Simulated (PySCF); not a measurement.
Screening by computed properties: pick the candidate that meets the target.

Each SMILES stands for a single optimised conformer of the isolated species, non-relativistic unless stated. Electronic properties by PySCF.

Dipoles, sizes and rotational constants follow the conformer. The torsions of the flexible species, by atom-mapped SMILES:
- `[CH2:1]=[C:2]1[CH2:3][C@@H:4]1[O:5][CH:6]([F:7])[F:8]`: C3–C4–O5–C6 -149°, C4–O5–C6–F7 78°
- `[CH3:1][O:2][C:3]1=[C:4]([F:5])[C@@H:6]1[F:7]`: C1–O2–C3–C4 179°
- `[CH2:1]=[CH:2]/[CH:3]=[CH:4]\[O:5][CH:6]([F:7])[F:8]`: C1–C2–C3–C4 179°, C3–C4–O5–C6 165°, C4–O5–C6–F7 166°
- `[CH2:1]=[CH:2][O:3][CH:4]=[C:5]([F:6])[F:7]`: C1–C2–O3–C4 -10°, C2–O3–C4–C5 131°
- `[F:1][CH:2]([F:3])[C@H:4]1[CH:5]=[CH:6][CH2:7][O:8]1`: F1–C2–C4–C5 -52°

The conformers of `O=CN1CCC[SiH2]1` aren't listed.

Task: Wanted: lowest triplet excitation (Tamm–Dancoff) above 4.7 eV (TDA wB97X-D/def2-SVPD) and static isotropic polarisability below 60 au (wB97X-D/def2-SVPD), at PBE0-D3(BJ)/def2-SVP geometries. Which candidate meets both?
A. `C=C/C=C\OC(F)F`
B. `O=CN1CCC[SiH2]1`
C. `C=C1C[C@@H]1OC(F)F`
D. `COC1=C(F)[C@@H]1F`

Result: D. Computed values:
```
           species  lowest triplet excitation (Tamm–Dancoff)  static isotropic polarisability
    C=C/C=C\OC(F)F                                   3.13 eV                          75.9 au
C=C1C[C@@H]1OC(F)F                                   4.30 eV                          65.7 au
   O=CN1CCC[SiH2]1                                   5.05 eV                          81.8 au
 COC1=C(F)[C@@H]1F                                   5.22 eV                          51.9 au
```

Task: Wanted: smallest rotational constant above 1.2 GHz (PBE0-D3(BJ)/def2-SVP) and HOMO–LUMO gap above 10.74 eV (wB97X-D/def2-SVPD), at PBE0-D3(BJ)/def2-SVP geometries. Which candidate meets both?
A. `C=COC=C(F)F`
B. `FC(F)[C@H]1C=CCO1`
C. `C=C1C[C@@H]1OC(F)F`
D. `C=C/C=C\OC(F)F`

Result: B. Computed values:
```
           species  smallest rotational constant  HOMO–LUMO gap
    C=C/C=C\OC(F)F                     0.818 GHz        9.15 eV
C=C1C[C@@H]1OC(F)F                     1.100 GHz       11.02 eV
       C=COC=C(F)F                     1.298 GHz       10.68 eV
 FC(F)[C@H]1C=CCO1                     1.478 GHz       10.80 eV
```

Wall time of the runs: TDDFT wB97X-D/def2-SVPD (6 runs, 11 to 16 atoms), 42 s to 2.6 min each; PBE0-D3(BJ)/def2-SVP geometry optimisation (4 runs, 11 to 14 atoms), 48 to 85 s each. They ran on one thread of Arm Neoverse V2 (where recorded). This isn't a like-for-like benchmark. Some hosts were shared with other jobs, which can slow a run.
